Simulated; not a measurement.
Consider the substitution at a C–C bond: `C[CH](Cl)[GeH2][F]` + `N=C(O)Cl` → `COC(=N)Cl` + `[F][GeH2][CH2]Cl`.

Gas-phase electronic energies from the program, PBE0-D4/def2-TZVP geometries. CCSD(T)/CBS is the MP2 limit (def2-TZVPP, def2-QZVPP) plus CCSD(T) − MP2 in def2-TZVPP, frozen cores. Functionals use def2-TZVPP. B3LYP here is the variant with VWN-RPA as its local correlation; programs differ in this. For Ge outer-core shells are correlated without core-valence functions, which leaves a few kJ/mol of doubt a bond. Scalar relativity is left out up to krypton. Each species was taken in one conformer, which may not be the lowest.

Question: Is it downhill or uphill in electronic energy at CCSD(T)/CBS, and by how much? (An estimate is asked.)

Answer: the program gave: Uphill: ΔE = +77.1 kJ/mol.

Question: What do these levels give: ωB97X-V, B2PLYP, B3LYP, MP2/def2-TZVPP, SCS-MP2/def2-TZVPP, MP2/def2-QZVPP? (An estimate is asked.)

Answer: Computed: ωB97X-V 71.2, B2PLYP 71.7, B3LYP 68.2, MP2/def2-TZVPP 80.1, SCS-MP2/def2-TZVPP 74.2, MP2/def2-QZVPP 81.5 kJ/mol.

Largest T1 diagnostic among the species: 0.013.

In def2-TZVPP, CCSD(T) changes the Hartree–Fock value by +10.3 kJ/mol (the triples alone add +1.1 kJ/mol) and MP2 changes it by +16.5 kJ/mol. The D4 term adds +3.1 kJ/mol with B3LYP and +1.6 kJ/mol with PBE0; it sums over pairs of atoms, weighted by their polarisabilities, and B3LYP, whose exchange is more repulsive, gets the larger term.

Wall-clock times of runs on species here (6 to 11 atoms): PBE0-D4/def2-TZVPP single point (4 runs), 2 to 6.5 s each on 2 to 4 threads; PBE0-D4/def2-TZVP vibrational analysis (2 runs), 58 s to 3.1 min each on 2 threads. They ran on AMD EPYC 7R13 or Arm Neoverse V1. The hosts were shared, so the times are rough. The program was a development build.
